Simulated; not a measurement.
Values are calculated unless marked as measured or tabulated.
Isoelectronic series with 11 electrons, all held in the configuration [Ne] 3s1, which need not be the ground one along the series. Code: a radial shooting solver on a logarithmic mesh with Libxc functionals. Model: scalar-relativistic Kohn-Sham, LDA (Slater exchange, Perdew-Wang correlation), spin-polarised, spherical densities, point nucleus; open shells are filled with parallel spins first (spin-orbit coupling, left out, can overturn this in heavy ions). Total energies (hartree) and mean radii <r> (bohr) (* marks an orbital that is empty in some or all of the ions):

[
 {"ion": "S5+", "E (hartree)": "-390.92163", "3p down*": "1.498", "3p up*": "1.485", "3s down*": "1.413", "3s up": "1.407", "2p down": "0.4377"},
 {"ion": "Sc10+", "E (hartree)": "-724.73257", "3p down*": "0.9126", "3p up*": "0.9114", "3s down*": "0.9073", "3s up": "0.9063", "2p down": "0.3025"},
 {"ion": "Fe15+", "E (hartree)": "-1164.20921", "3p down*": "0.6617", "3p up*": "0.6619", "3s down*": "0.6718", "3s up": "0.6716", "2p down": "0.2312"},
 {"ion": "Ga20+", "E (hartree)": "-1710.99948", "3p down*": "0.5198", "3p up*": "0.5203", "3s down*": "0.5334", "3s up": "0.5335", "2p down": "0.1870"},
 {"ion": "Kr25+", "E (hartree)": "-2367.21423", "3p down*": "0.4280", "3p up*": "0.4284", "3s down*": "0.4418", "3s up": "0.4419", "2p down": "0.1567"},
 {"ion": "Nb30+", "E (hartree)": "-3135.45395", "3p down*": "0.3635", "3p up*": "0.3639", "3s down*": "0.3764", "3s up": "0.3765", "2p down": "0.1348"},
 {"ion": "Pd35+", "E (hartree)": "-4018.85870", "3p down*": "0.3156", "3p up*": "0.3160", "3s down*": "0.3272", "3s up": "0.3273", "2p down": "0.1180"},
 {"ion": "Sb40+", "E (hartree)": "-5021.17649", "3p down*": "0.2786", "3p up*": "0.2789", "3s down*": "0.2888", "3s up": "0.2889", "2p down": "0.1048"},
 {"ion": "Ba45+", "E (hartree)": "-6146.8529", "3p down*": "0.2491", "3p up*": "0.2493", "3s down*": "0.2578", "3s up": "0.2579", "2p down": "0.09416"},
 {"ion": "Pm50+", "E (hartree)": "-7401.1481", "3p down*": "0.2249", "3p up*": "0.2251", "3s down*": "0.2323", "3s up": "0.2324", "2p down": "0.08533"},
 {"ion": "Dy55+", "E (hartree)": "-8790.2900", "3p down*": "0.2048", "3p up*": "0.2050", "3s down*": "0.2108", "3s up": "0.2109", "2p down": "0.07790"},
 {"ion": "Lu60+", "E (hartree)": "-10321.6782", "3p down*": "0.1878", "3p up*": "0.1879", "3s down*": "0.1925", "3s up": "0.1925", "2p down": "0.07155"},
 {"ion": "Os65+", "E (hartree)": "-12004.1581", "3p down*": "0.1731", "3p up*": "0.1733", "3s down*": "0.1765", "3s up": "0.1766", "2p down": "0.06605"},
 {"ion": "Tl70+", "E (hartree)": "-13848.3978", "3p down*": "0.1604", "3p up*": "0.1605", "3s down*": "0.1625", "3s up": "0.1626", "2p down": "0.06124"},
 {"ion": "Rn75+", "E (hartree)": "-15867.4188", "3p down*": "0.1492", "3p up*": "0.1493", "3s down*": "0.1500", "3s up": "0.1501", "2p down": "0.05699"},
 {"ion": "Pa80+", "E (hartree)": "-18077.3634", "3p down*": "0.1393", "3p up*": "0.1394", "3s down*": "0.1388", "3s up": "0.1388", "2p down": "0.05321"},
 {"ion": "Cm85+", "E (hartree)": "-20498.6438", "3p down*": "0.1305", "3p up*": "0.1305", "3s down*": "0.1286", "3s up": "0.1286", "2p down": "0.04981"},
 {"ion": "Md90+", "E (hartree)": "-23157.7377", "3p down*": "0.1225", "3p up*": "0.1225", "3s down*": "0.1192", "3s up": "0.1192", "2p down": "0.04674"},
 {"ion": "Sg95+", "E (hartree)": "-26090.1402", "3p down*": "0.1153", "3p up*": "0.1153", "3s down*": "0.1105", "3s up": "0.1105", "2p down": "0.04395"},
 {"ion": "Rg100+", "E (hartree)": "-29345.5520", "3p down*": "0.1087", "3p up*": "0.1087", "3s down*": "0.1023", "3s up": "0.1023", "2p down": "0.04140"},
 {"ion": "Lv105+", "E (hartree)": "-32997.8213", "3p down*": "0.1027", "3p up*": "0.1027", "3s down*": "0.09443", "3s up": "0.09446", "2p down": "0.03906"}
]

Run times: 21 timed runs behind this took 0.14 to 0.17 s of wall time each (median 0.15 s), on one thread (processor not recorded).
